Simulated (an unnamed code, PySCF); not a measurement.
Reaction R1 → P1 + P2, each structure at its B3LYP-D3(BJ)/def2-SVP stationary point, reached from a drawn start (curvature not checked).
P1, SiH4 (SMILES [SiH4]) (charge 0, multiplicity 1):
```
atom    x (Å)    y (Å)    z (Å)
----  -------  -------  -------
Si     0.0000   0.0000   0.0000
H     -0.8339  -1.2043  -0.2748
H      1.3703  -0.2091  -0.5475
H      0.0815   0.2226   1.4714
H     -0.6179   1.1908  -0.6491
```
P2: H6Si3 (SMILES [SiH3][Si][SiH3]), charge 0, multiplicity 1.
R1, H10Si4 (SMILES [SiH3][SiH]([SiH3])[SiH3]) (charge 0, multiplicity 1):
```xyz
14

Si    -0.154    -1.054     1.945
Si     0.369    -0.507    -0.281
Si    -1.620    -0.212    -1.499
Si     1.611     1.489    -0.322
H     -0.956     0.056     2.541
H      1.088    -1.234     2.753
H     -0.958    -2.311     2.007
H      1.173    -1.611    -0.893
H     -2.410     0.891    -0.876
H     -1.324     0.153    -2.917
H     -2.442    -1.458    -1.482
H      1.948     1.876    -1.724
H      0.796     2.579     0.293
H      2.877     1.342     0.457
```

P less R. No zero-point or thermal terms.

Frozen-core correlation throughout. CBS: X⁻³ extrapolation of the correlation energy, Hartree–Fock from the larger set.

Codes used: unnamed code (Gaussian basis) for Hartree–Fock, density functionals and correlated methods; PySCF for the D3/D4 terms. All values are computed, each at the level named.

PBE/def2-TZVPP gives 2.446 eV for the reaction energy.

### Question
How do the other levels lie against it? Give each less PBE: PBE-D3(BJ)/def2-TZVPP, r2SCAN/def2-TZVPP, B3LYP/def2-TZVPP, wB97M-V/def2-TZVPP, MP2/CBS(cc-pV(T+d)Z, cc-pV(Q+d)Z), MP2/CBS(cc-pV(T+d)Z, cc-pV(Q+d)Z) + ΔCCSD(T)/cc-pV(T+d)Z.

### Answer
PBE-D3(BJ)/def2-TZVPP 0.097; r2SCAN/def2-TZVPP 0.185; B3LYP/def2-TZVPP -0.197; wB97M-V/def2-TZVPP -0.062; MP2/CBS(cc-pV(T+d)Z, cc-pV(Q+d)Z) 0.185; MP2/CBS(cc-pV(T+d)Z, cc-pV(Q+d)Z) + ΔCCSD(T)/cc-pV(T+d)Z 0.026 eV. 4 of 6 lie above PBE; the widest gap is to B3LYP/def2-TZVPP.

The unnamed code is a first-principles code.
